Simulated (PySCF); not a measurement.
Al(F)(Me)(NCO) (C2H3AlFNO), SMILES [CH3][Al]([F])[N]=C=O. Atoms are numbered in the order given.

```xyz
9

Al    -0.7539     0.4172    -0.2572
F     -2.1931    -0.3335     0.1072
C     -0.7269     2.1135    -1.1708
H      0.2829     2.3919    -1.5106
H     -1.0867     2.9184    -0.5069
H     -1.3971     2.1113    -2.0463
N      0.7094    -0.4410     0.2605
C      1.6808    -1.0523     0.6290
O      2.6313    -1.6406     0.9837
```
Charge 0, spin multiplicity 1.

Geometry: r2SCAN-D4/def2-SVP. The structure was generated by enumeration; whether it is a known compound was not checked. The values are those of a single conformer.

Calculation: ωB97X/def2-TZVP run with PySCF.

ESP charges are fitted to the potential on shells at 1.4 to 2.0 van der Waals radii. Atomic charges (e):

```csv
atom,IAO,meta-Löwdin,ESP fit,Mulliken
Al1,1.36,1.18,1.35,0.75
F2,-0.57,-0.54,-0.50,-0.35
C3,-0.83,-0.66,-1.07,-0.59
H4,0.16,0.14,0.24,0.15
H5,0.17,0.14,0.24,0.14
H6,0.17,0.14,0.24,0.15
N7,-0.64,-0.55,-0.81,-0.44
C8,0.57,0.52,0.71,0.47
O9,-0.39,-0.37,-0.40,-0.28
```
